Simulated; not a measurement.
Ne, 10 electrons, occupied as [Ne]. All-electron calculation, Dirac Kohn-Sham, Wu-Cohen GGA, spin-unpolarised, spherical densities, finite nucleus; Fermi nuclear charge, rms radius 3.0055 fm. Program: a radial shooting solver on a logarithmic mesh with Libxc functionals.

Radial electron density D(r) = 4 pi r^2 rho(r):

| r (bohr) | D(r) (e/bohr) |
|---|---|
| 0.006923 | 0.3303 |
| 0.007681 | 0.4003 |
| 0.008523 | 0.4844 |
| 0.009457 | 0.5850 |
| 0.01049 | 0.7051 |
| 0.01164 | 0.8479 |
| 0.01302 | 1.031 |
| 0.01445 | 1.233 |
| 0.01604 | 1.470 |
| 0.01779 | 1.747 |
| 0.01974 | 2.067 |
| 0.02191 | 2.436 |
| 0.0245 | 2.892 |
| 0.02719 | 3.374 |
| 0.03017 | 3.912 |
| 0.03347 | 4.507 |
| 0.03714 | 5.156 |
| 0.04121 | 5.853 |
| 0.0461 | 6.643 |
| 0.05115 | 7.397 |
| 0.05676 | 8.149 |
| 0.06298 | 8.872 |
| 0.06988 | 9.535 |
| 0.07816 | 10.14 |
| 0.08673 | 10.56 |
| 0.09623 | 10.82 |
| 0.1068 | 10.87 |
| 0.1185 | 10.72 |
| 0.1315 | 10.34 |
| 0.1471 | 9.712 |
| 0.1632 | 8.966 |
| 0.1811 | 8.124 |
| 0.2009 | 7.265 |
| 0.2229 | 6.474 |
| 0.2473 | 5.834 |
| 0.2767 | 5.393 |
| 0.307 | 5.255 |
| 0.3406 | 5.382 |
| 0.378 | 5.738 |
| 0.4194 | 6.252 |
| 0.4691 | 6.868 |
| 0.5205 | 7.385 |
| 0.5775 | 7.748 |
| 0.6408 | 7.883 |
| 0.7111 | 7.750 |
| 0.789 | 7.349 |
| 0.8825 | 6.659 |
| 0.9792 | 5.843 |
| 1.087 | 4.935 |
| 1.206 | 4.011 |
| 1.338 | 3.135 |
| 1.484 | 2.354 |
| 1.66 | 1.650 |
| 1.842 | 1.134 |
| 2.044 | 0.7443 |
| 2.268 | 0.4669 |
| 2.517 | 0.2797 |
| 2.793 | 0.1596 |
| 3.124 | 0.08199 |
| 3.466 | 0.04131 |
| 3.846 | 0.01933 |

D(r) has 2 maxima, at r = 0.104, 0.641 bohr, and minima at 0.307 bohr, inside which lie 2.21 electrons.

The run behind this took 0.04 s (wall time) on one thread (processor not recorded).
